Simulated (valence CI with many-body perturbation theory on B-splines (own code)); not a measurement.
## Md XCVII in three bases

Computed by configuration interaction combined with many-body perturbation theory (CI+MBPT): three valence electrons over a frozen Dirac-Fock core [He], radial functions for each j: 9 s, 9 p, 8 d, 6 f, 3 g, 1 h, with the one-electron correlation potential Σ1, the two-electron term Σ2, the three-electron term Σ3, Breit, model QED; selected CI, second order for the rest, scaled by the run's own slope (own B-spline code, finite nucleus).

No measured spectrum was set against this ion. As an estimate, large intervals hold to a few tenths of a per cent, small ones and those within an open d or f shell to about a per cent.

The reference run has the lowest level (2s^2 2p1/2) J=1/2 and an ionisation energy of 40132.7 eV. Its largest variational space holds 8436 state functions.

Levels are named by their leading jj configuration (3d3/2^4 stands for four electrons in 3d with j = 3/2), which in mixed levels can hold well under half, so a name can repeat and another be missing. Letters in brackets count levels of one name in rising energy.

Changed runs:
A. basis 6 s, 6 p, 5 d, 3 f, 1 g
B. basis 5 s, 5 p, 4 d, 2 f

Excitation energies of the reference run in × 10³ cm⁻¹, and shifts in cm⁻¹:

| Level | Reference | A | B |
| --- | --- | --- | --- |
| (2s 2p1/2^2) J=1/2 | 3858.5 | -196 | -755 |
| (2s^2 2p3/2) J=3/2 | 52755 | +419 | +236 |
| (2s 2p1/2 2p3/2) J=3/2 [a] | 55453 | +170 | -644 |
| (2s 2p1/2 2p3/2) J=5/2 | 55784 | +928 | +532 |
| (2s 2p1/2 2p3/2) J=3/2 [b] | 56787 | +703 | +486 |
| (2s 2p1/2 2p3/2) J=1/2 | 56810 | +643 | +198 |
| (2p1/2^2 2p3/2) J=3/2 | 60696 | -36 | -869 |
| (2s 2p3/2^2) J=5/2 | 108385 | +801 | +37 |
| (2s 2p3/2^2) J=1/2 | 109782 | +572 | +16 |
| (2s 2p3/2^2) J=3/2 | 109792 | +840 | +426 |
| (2p1/2 2p3/2^2) J=3/2 | 112777 | +482 | -523 |
| (2p1/2 2p3/2^2) J=5/2 | 112913 | +857 | +262 |
| Ionisation energy (eV) | 40132.7 | +0.064 | -0.012 |

Run times: 3 timed runs behind this needed 3.5 to 8.4 s of wall time each, on one thread of Arm Neoverse V2. The hosts were shared with other jobs, which can slow a run.
